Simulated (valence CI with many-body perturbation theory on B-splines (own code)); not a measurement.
# Bh58+ in brief

Method: relativistic CI+MBPT: three valence electrons over a frozen Dirac-Fock core [Kr] 4d10, radial functions for each j: 7 s, 7 p, 7 d, 7 f, 4 g, 2 h, with the one-electron correlation potential Σ1, the two-electron term Σ2, the three-electron term Σ3, Breit, model QED; selected CI, second order for the rest, scaled by the run's own slope (own B-spline code, finite nucleus).

The last digits are not significant, and no measured levels were compared; by estimate large intervals hold to a few tenths of a per cent, small ones and those within an open d or f shell to about a per cent. The list stops below the first excitations out of the core. The start configuration was taken from a lighter ion of the sequence.

Levels are named by their leading jj configuration (3d3/2^4 stands for four electrons in 3d with j = 3/2), which in mixed levels can hold well under half, so a name can repeat and another be missing.

Rates and lifetimes use the calculated energies. Strong lines usually hold to 10 to 20 %, long lifetimes can be off by a factor of two.

Task: What is the ground level?

Result: (4f5/2^3) J=9/2, composition 56 % 4f³ ⁴I° + 35 % 4f³ ²H° + 7 % 4f³ ²G°, g = 0.818.

Task: How well does LS coupling describe the low levels?

Result: Among the lowest 20 levels the leading LS term, summed over configurations, holds 50 % on average. For single configurations the figures are 50 % in LS and 98 % in jj coupling. Terms mix most in the J = 3/2 level at 333820 cm⁻¹, where the leading one holds 34 %.

Task: What is the ionisation energy?

Result: 3569 eV.

Task: Name the longest-lived excited levels whose lifetime is computed, and their main decay.

Result: (4f5/2^3) J=5/2 at 126020 cm⁻¹ lives 22.6 ms, mostly by M1 to (4f5/2^3) J=3/2. The lifetime of (4f5/2^3) J=3/2 is too uncertain to give, and may be longer.

Cost: the calculation behind this took 55 s (wall time) on one thread of Intel Xeon at 2.3 GHz. The host was shared, so the time is rough.
